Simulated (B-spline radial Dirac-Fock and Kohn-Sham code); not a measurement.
Elastic scattering of 116 keV positrons by atomic protactinium

Level of theory: relativistic (Dirac) partial waves in the static field of the Dirac-Fock atom, without polarisation or absorption potentials; a radial atomic solver.

```csv
θ (°),dσ/dΩ (a₀²/sr),Sherman function
0,1780,0.000
1,202,0.000
2,38.5,0.000
3,12.2,0.000
5,2.54,0.000
7,0.848,0.001
10,0.256,0.001
15,0.0624,0.002
20,0.0220,0.003
25,0.00974,0.004
30,0.00499,0.006
40,0.00171,0.009
50,0.000744,0.012
60,0.000380,0.015
70,0.000219,0.018
80,0.000138,0.020
90,9.32e-05,0.021
100,6.70e-05,0.022
110,5.07e-05,0.022
120,4.02e-05,0.021
130,3.32e-05,0.019
140,2.85e-05,0.016
150,2.54e-05,0.013
160,2.34e-05,0.009
170,2.23e-05,0.004
180,2.20e-05,0.000
```

The total elastic cross section is 1.02 a₀², the first transport cross section 0.00342 a₀² and the second, weighted with (3/2) sin²θ, 0.00853 a₀². The mean deflection is ⟨1 − cos θ⟩ = 0.00335, and 0.028 % of the collisions scatter beyond 90°.

Values without a named source are computed, but for edge energies of neutral atoms, which are taken from tables.
